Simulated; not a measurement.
`[SiH3][Al]([Cl])[SnH3]`. Charge 0, multiplicity 1. Sn: def2 effective core potential.

Cartesian coordinates in Å:
```
Si 1.790 1.267 -0.703
Al -0.056 0.512 0.724
Cl -0.391 1.575 2.514
Sn -1.689 -1.527 0.239
H 2.769 0.157 -0.888
H 1.269 1.626 -2.053
H 2.509 2.443 -0.144
H -0.818 -2.994 0.095
H -2.863 -1.746 1.459
H -2.520 -1.314 -1.242
```

(1) List the harmonic frequencies (cm⁻¹, unscaled) at PBE0-D4/def2-TZVP. (An estimate is asked.)

Results:

(1) Computed: 32i, 22i, 64, 94, 118, 216, 326, 335, 411, 432, 469, 541, 667, 731, 734, 850, 932, 934, 1918, 1920, 1935, 2197, 2205, 2222.

Wall-clock times of runs on this molecule (10 atoms): PBE0-D4/def2-TZVP relaxation, 33 s; PBE0-D4/def2-TZVP vibrational analysis, 2.4 min. They ran on 4 threads (processor not recorded). The program was a development build.
